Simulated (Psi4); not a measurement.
Cl₃Ga, singlet, geometry from GFN2-xTB (such geometries of metal compounds can be far from the true shape).

Here is a job for Psi4.
```
memory 2 GB

molecule {
0 1
  Ga    0.00000000    0.00000000   -0.00000000
  Cl   -1.75999983   -1.10581726   -0.20820478
  Cl    0.10032532    1.95214694   -0.73677512
  Cl    1.65967451   -0.84632969    0.94497990
}

set basis def2-svp
set scf_type pk
set puream true
set d_convergence 1e-8
set dft_radial_points 99
set dft_spherical_points 590

energy('pbe0')
print_variables()
```

Q: Predict the number of basis functions from PBE0/def2-SVP (Psi4).

A: 86

Q: Give the dipole moment at the level PBE0/def2-SVP.

A: 0.00 D

Q: Estimate the nuclear repulsion energy that PBE0/def2-SVP returns for this input.

A: 527.3017 Eh

Q: Estimate the total energy that PBE0/def2-SVP returns for this input.

A: -3304.2373 Eh
